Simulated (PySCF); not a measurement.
CuI (SMILES [Cu][I]), singlet, geometry from GFN2-xTB (such geometries of metal compounds can be far from the true shape) (core potentials on I).

PySCF was given this input:
```python
from pyscf import gto, scf, mcscf, mrpt
import numpy

mol = gto.M(
    atom='''
Cu   -0.00000000   -0.00000000   -1.55408005
I     0.00000000    0.00000000    0.85034569
''',
    basis='def2-svp',
    ecp={'I': 'def2-svp'},
    verbose=4,
)

mf = scf.RHF(mol)
mf.kernel()
mc = mcscf.CASCI(mf, 5, 4)
mc.fix_spin_(ss=0.0)
mc.kernel()
occ = numpy.linalg.eigvalsh(mc.fcisolver.make_rdm1(mc.ci, mc.ncas, mc.nelecas))[::-1]
ss = mc.fcisolver.spin_square(mc.ci, mc.ncas, mc.nelecas)[0]
print('natural occupations', occ.round(4), ' <S^2>', round(ss, 4))
e2 = mrpt.NEVPT(mc).kernel()
print('E(NEVPT2) = %.10f' % (mc.e_tot + e2))
```

Task: What does this run give for the SCF-reference HOMO-LUMO gap, number of basis functions, total energy, SCF-reference Mulliken (on the basis functions themselves) charges in atom order, nuclear repulsion energy?

Result: 
```
Quantity                                                                                      Result
--------------------------------------------------------------------------------  ------------------
SCF-reference HOMO-LUMO gap                                                                  8.74 eV
number of basis functions                                                                         57
total energy                                                                           -1935.9195 Eh
SCF-reference Mulliken (on the basis functions themselves) charges in atom order  Cu1 0.50, I2 -0.50
nuclear repulsion energy                                                                 159.5614 Eh
```
